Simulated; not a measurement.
Results of a calculation; reference values are marked as such.
Effect of the nuclear size on neutral seaborgium, [Rn] 5f14 6d4 7s2. Code: a radial shooting solver on a logarithmic mesh with Libxc functionals. Model: Dirac Kohn-Sham, BLYP, spin-unpolarised, spherical densities, finite nucleus; open shells fill j = l - 1/2 first; Fermi nuclear charge, rms radius 5.97 fm. The rms radius is varied about that value; shifts are against it.

rms radius (fm) = 5.0776: total energy shift (eV) -408; density at nucleus (e/bohr^3) 2.337e+07; 1s1/2 shift (meV) -150000; 2s1/2 shift (meV) -29600; 6s1/2 shift (meV) -121; 6p1/2 shift (meV) -8.39; 7s1/2 shift (meV) -9.57; 6d3/2 shift (meV) 5.58; 7p1/2 (empty) shift (meV) 1.22
rms radius (fm) = 5.6981: total energy shift (eV) -125; density at nucleus (e/bohr^3) 2.13e+07; 1s1/2 shift (meV) -45700; 2s1/2 shift (meV) -9050; 6s1/2 shift (meV) -36.9; 6p1/2 shift (meV) -2.58; 7s1/2 shift (meV) -2.92; 6d3/2 shift (meV) 1.71; 7p1/2 (empty) shift (meV) 0.371
rms radius (fm) = 5.9666: total energy shift (eV) 0; density at nucleus (e/bohr^3) 2.053e+07; 1s1/2 shift (meV) 0.000; 2s1/2 shift (meV) 0.000; 6s1/2 shift (meV) 0.000; 6p1/2 shift (meV) 0.000; 7s1/2 shift (meV) 0.000; 6d3/2 shift (meV) 0.000; 7p1/2 (empty) shift (meV) 0.000
rms radius (fm) = 6.2053: total energy shift (eV) 112; density at nucleus (e/bohr^3) 1.989e+07; 1s1/2 shift (meV) 41000; 2s1/2 shift (meV) 8110; 6s1/2 shift (meV) 33.0; 6p1/2 shift (meV) 2.32; 7s1/2 shift (meV) 2.62; 6d3/2 shift (meV) -1.53; 7p1/2 (empty) shift (meV) -0.333
rms radius (fm) = 6.8139: total energy shift (eV) 401; density at nucleus (e/bohr^3) 1.845e+07; 1s1/2 shift (meV) 147000; 2s1/2 shift (meV) 29100; 6s1/2 shift (meV) 118; 6p1/2 shift (meV) 8.35; 7s1/2 shift (meV) 9.36; 6d3/2 shift (meV) -5.48; 7p1/2 (empty) shift (meV) -1.19

Slopes of the eigenvalues against <r^2> in GHz/fm^2, as finite differences over the two radii next to the reference (eigenvalue slopes, not the field-shift constants of lines): 1s1/2 3470000, 2s1/2 687000, 6s1/2 2800, 6p1/2 196, 7s1/2 222, 6d3/2 -130, 7p1/2 (empty) -28.2.

Run times: 5 timed runs behind this needed 0.25 s of wall time each, on one thread (processor not recorded).
